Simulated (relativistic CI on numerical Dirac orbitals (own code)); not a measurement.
# Electric-dipole transitions in Db V

Calculated at this level of theory: Dirac-Coulomb-Breit CI, orbitals from a KLI potential per configuration, a model potential for QED, valence Slater integrals scaled by 0.85, P86 correlation energy added to each configuration (own radial code, finite nucleus).

Configurations in the expansion (outside the closed core [Xe] 4f14 5d10 6s2): 5f¹⁴6p⁶6d, 5f¹⁴6p⁶7s, 5f¹⁴6p⁶7p, 5f¹⁴6p⁶6f, 5f¹⁴6p⁶6g, 5f¹⁴6p⁶7d, 5f¹⁴6p⁶8s, 5f¹⁴6p⁶8p, 5f¹⁴6p⁵6d², 5f¹³6p⁶6d², 5f¹³6p⁶6d7s, 5f¹⁴6p⁶8d, 5f¹⁴6p⁶7f, 5f¹⁴6p⁶8f. Double excitations out of closed p, d and f shells are left out; levels of such configurations are missing from the list, as are those of other unlisted configurations, and high levels can miss mixing partners.

```
λ vac (nm)                   Lower                     Upper   A (s⁻¹)  log gf  S velocity/length
    29.685     5f¹⁴6p⁶6d ²D3/2 [1]   5f¹⁴6p⁵6d² ²D°5/2 [169]  5.31e+10    0.62               0.56
    30.686     5f¹⁴6p⁶6d ²D5/2 [2]   5f¹⁴6p⁵6d² ²D°5/2 [169]  1.30e+11    1.04               0.55
    30.900     5f¹⁴6p⁶6d ²D3/2 [1]   5f¹⁴6p⁵6d² ²P°1/2 [167]  1.58e+11    0.66               0.55
    31.426     5f¹⁴6p⁶6d ²D3/2 [1]   5f¹⁴6p⁵6d² ²F°5/2 [166]  1.40e+11    1.09               0.60
    31.438     5f¹⁴6p⁶6d ²D5/2 [2]   5f¹⁴6p⁵6d² ²P°3/2 [168]  1.24e+11    0.86               0.58
    32.042     5f¹⁴6p⁶6d ²D3/2 [1]   5f¹⁴6p⁵6d² ²P°3/2 [164]  8.49e+10    0.72               0.57
    32.549     5f¹⁴6p⁶6d ²D5/2 [2]   5f¹⁴6p⁵6d² ²F°5/2 [166]  2.54e+10    0.38               0.59
    32.644     5f¹⁴6p⁶6d ²D3/2 [1]   5f¹⁴6p⁵6d² ²P°3/2 [163]  1.62e+10    0.01               0.59
    32.756     5f¹⁴6p⁶6d ²D5/2 [2]   5f¹⁴6p⁵6d² ²G°7/2 [165]  9.18e+10    1.07               0.59
    35.943     5f¹⁴6p⁶6d ²D5/2 [2]   5f¹⁴6p⁵6d² ²F°7/2 [160]  5.29e+09   -0.09               0.66
    40.324     5f¹⁴6p⁶6d ²D3/2 [1]    5f¹⁴6p⁶7f ²F°5/2 [123]  2.14e+09   -0.50               0.61
    41.393     5f¹⁴6p⁶7s ²S1/2 [3]  5f¹³6p⁶6d7s ²P°1/2 [138]  1.61e+10   -0.08               0.63
    41.907     5f¹⁴6p⁶6d ²D5/2 [2]    5f¹⁴6p⁶7f ²F°7/2 [127]  5.59e+09    0.07               0.56
    42.674     5f¹⁴6p⁶7s ²S1/2 [3]  5f¹³6p⁶6d7s ²P°3/2 [131]  2.30e+10    0.40               0.70
    44.699     5f¹⁴6p⁶6d ²D5/2 [2]   5f¹³6p⁶6d² ²F°7/2 [101]  2.02e+09   -0.31               0.46
    45.287     5f¹⁴6p⁶6d ²D3/2 [1]    5f¹³6p⁶6d² ²F°5/2 [72]  1.87e+09   -0.46               0.45
    45.484     5f¹⁴6p⁶6d ²D5/2 [2]    5f¹³6p⁶6d² ²F°7/2 [94]  1.35e+09   -0.47               0.49
    50.224     5f¹⁴6p⁶6d ²D3/2 [1]    5f¹³6p⁶6d² ²D°5/2 [30]  1.18e+09   -0.57               0.50
    54.157     5f¹⁴6p⁶6d ²D3/2 [1]     5f¹⁴6p⁶6f ²F°5/2 [14]  7.00e+09    0.27               0.77
    57.321     5f¹⁴6p⁶6d ²D5/2 [2]     5f¹⁴6p⁶6f ²F°7/2 [15]  8.66e+09    0.53               0.74
    97.086    5f¹⁴6p⁶7p ²P°1/2 [4]       5f¹⁴6p⁶7d ²D3/2 [7]  4.17e+09    0.37               0.90
    98.295     5f¹⁴6p⁶7d ²D3/2 [7]    5f¹⁴6p⁶8f ²F°5/2 [154]  6.48e+08   -0.25               0.90
    99.289    5f¹⁴6p⁶7p ²P°1/2 [4]       5f¹⁴6p⁶8s ²S1/2 [6]  1.24e+09   -0.44               0.95
    101.38   5f¹⁴6p⁶6f ²F°5/2 [14]     5f¹⁴6p⁶6g ²G7/2 [158]  8.75e+08    0.03               0.87
    101.81    5f¹⁴6p⁶7d ²D5/2 [12]    5f¹⁴6p⁶8f ²F°7/2 [155]  5.84e+08   -0.14               0.95
    102.25   5f¹⁴6p⁶6f ²F°7/2 [15]     5f¹⁴6p⁶6g ²G9/2 [157]  8.75e+08    0.14               0.86
    102.60     5f¹⁴6p⁶6d ²D5/2 [2]      5f¹⁴6p⁶7p ²P°3/2 [5]  2.17e+09    0.14               0.59
    111.71     5f¹⁴6p⁶7s ²S1/2 [3]      5f¹⁴6p⁶7p ²P°3/2 [5]  2.79e+09    0.32               0.85
    131.04     5f¹⁴6p⁶6d ²D3/2 [1]      5f¹⁴6p⁶7p ²P°1/2 [4]  1.34e+09   -0.16               0.34
    133.77    5f¹⁴6p⁶7p ²P°3/2 [5]      5f¹⁴6p⁶7d ²D5/2 [12]  3.12e+09    0.70               0.91
    141.12    5f¹⁴6p⁶7p ²P°3/2 [5]       5f¹⁴6p⁶7d ²D3/2 [7]  4.72e+08   -0.25               0.91
    145.61     5f¹⁴6p⁶7d ²D3/2 [7]    5f¹⁴6p⁶7f ²F°5/2 [123]  1.27e+09    0.38               0.98
    145.82    5f¹⁴6p⁶7p ²P°3/2 [5]       5f¹⁴6p⁶8s ²S1/2 [6]  2.14e+09    0.14               0.98
    150.59    5f¹⁴6p⁶7d ²D5/2 [12]    5f¹⁴6p⁶7f ²F°7/2 [127]  1.28e+09    0.54               1.00
    174.27     5f¹⁴6p⁶7s ²S1/2 [3]      5f¹⁴6p⁶7p ²P°1/2 [4]  8.04e+08   -0.14               0.73
    203.90   5f¹⁴6p⁶8p ²P°1/2 [26]     5f¹⁴6p⁶8d ²D3/2 [121]  5.44e+08    0.13               0.85
    276.71     5f¹⁴6p⁶8s ²S1/2 [6]     5f¹⁴6p⁶8p ²P°3/2 [55]  5.40e+08    0.39               1.05
    281.10   5f¹⁴6p⁶8p ²P°3/2 [55]     5f¹⁴6p⁶8d ²D5/2 [126]  7.90e+08    0.75               0.90
    283.32  5f¹⁴6p⁶7f ²F°5/2 [123]     5f¹⁴6p⁶6g ²G7/2 [158]  7.60e+08    0.86               0.87
    297.36  5f¹⁴6p⁶7f ²F°7/2 [127]     5f¹⁴6p⁶6g ²G9/2 [157]  7.50e+08    1.00               0.87
    333.76    5f¹⁴6p⁶7d ²D5/2 [12]     5f¹⁴6p⁶8p ²P°3/2 [55]  3.26e+08    0.34               1.00
    396.13     5f¹⁴6p⁶8s ²S1/2 [6]     5f¹⁴6p⁶8p ²P°1/2 [34]  9.80e+07   -0.34               0.87
    435.55     5f¹⁴6p⁶7d ²D3/2 [7]     5f¹⁴6p⁶8p ²P°1/2 [34]  9.21e+07   -0.28               0.84
    482.03     5f¹⁴6p⁶8s ²S1/2 [6]     5f¹⁴6p⁶8p ²P°1/2 [26]  7.16e+07   -0.30               1.04
    541.70     5f¹⁴6p⁶7d ²D3/2 [7]     5f¹⁴6p⁶8p ²P°1/2 [26]  6.59e+07   -0.24               0.73
```

Terms are leading LS components. Brackets give the number of a level in order of energy, since labels repeat. The list gives strong lines, with weight on those to low levels, among the lowest 169 of 185 levels, so that lines to higher ones, which can be the strongest, are missing. Levels whose partners in the same complex of configurations lie outside the list can be far off, and so can their lines. Rates are taken at the computed energies, electric ones in the length gauge. A velocity-to-length ratio far from 1 marks an uncertain rate.

At this charge configurations can still be misplaced by up to about 7 % of their energy. Levels and lines within the n = 5 or 6 shells can be off by up to 10 % or somewhat more, and those that change n by about 2 %, since core polarisation is missing. Levels that differ in their count of f electrons can be misplaced by several ten thousand cm⁻¹, since the correlation energy of f electrons is missing or only estimated; rates across such gaps can be off by orders of magnitude.

LS names give the leading component of a level, which can be under half, so a name can repeat, a term be missing and a line seem to break the LS rules.

The calculation behind this took 3.4 s of wall time on one thread of Arm Neoverse N1. The host was shared with other jobs.
